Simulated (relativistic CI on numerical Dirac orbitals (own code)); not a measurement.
# Cn11+: q coefficients and field-shift factors

Computed by Dirac-Coulomb-Breit CI, KLI orbitals optimised for each configuration, derivatives by finite differences, unscaled Slater integrals, QED left out (own radial code, finite nucleus).

Configurations in the expansion (outside the closed core [Xe] 4f14 5d10 5f14 6s2): 6p⁶6d, 6p⁶7s, 6p⁶6f, 6p⁵6d², 6p⁶7p, 6p⁶7d, 6p⁵6d6f. Double excitations out of closed p, d and f shells are left out; levels of such configurations are missing from the list, as are those of other unlisted configurations, and high levels can miss mixing partners.

With x = (α/α₀)² − 1 an excitation energy changes as ω = ω₀ + qx; K = 2q/ω₀ is the relative enhancement. Terms are leading LS components, so labels can repeat. The field-shift factor is F = δν/δ⟨r²⟩ for the transition from the lowest level.

Lowest level 6p⁶6d ²D3/2.

```
         Level  ω₀ (cm⁻¹)  q (cm⁻¹)       K  F (GHz/fm²)
   6p⁶6d ²D5/2      41705     34700    1.66         50.3
   6p⁶7s ²S1/2     183804   -297100   -3.23         2430
  6p⁶7p ²P°1/2     305447   -253000   -1.66          671
 6p⁵6d² ⁴D°1/2     400636     24280   0.121          168
 6p⁵6d² ⁴D°3/2     400976     20450   0.102          166
 6p⁵6d² ⁴F°5/2     411149     21590   0.105          170
 6p⁵6d² ⁴G°7/2     417891     19830  0.0949          167
  6p⁶7p ²P°3/2     427540    -37550  -0.176          235
 6p⁵6d² ⁴D°5/2     435942     51940   0.238          212
 6p⁵6d² ⁴P°3/2     436920     24900   0.114          173
 6p⁵6d² ⁴D°7/2     445428     53780   0.241          215
 6p⁵6d² ⁴G°9/2     446891     54070   0.242          216
 6p⁵6d² ²D°3/2     452641     54980   0.243          214
 6p⁵6d² ⁴P°5/2     452650     50610   0.224          216
6p⁵6d² ⁴G°11/2     457784     56880   0.249          223
  6p⁶6f ²F°5/2     459440     30090   0.131          206
 6p⁵6d² ²G°7/2     459960     50790   0.221          215
 6p⁵6d² ⁴P°1/2     466739     55330   0.237          214
 6p⁵6d² ²F°7/2     472297     54120   0.229          227
  6p⁶6f ²F°7/2     474308     39830   0.168          222
 6p⁵6d² ⁴D°5/2     475727     52590   0.221          221
 6p⁵6d² ²D°3/2     477896     53940   0.226          219
 6p⁵6d² ²G°9/2     479731     57490    0.24          226
```

At this charge energies of transitions that change n are usually good to better than 1 %, and those within a shell (Δn = 0) to a few per cent. Levels and lines within the n = 5 or 6 shells can be off by up to 10 % or somewhat more, and those that change n by about 2 %, since core polarisation is missing.
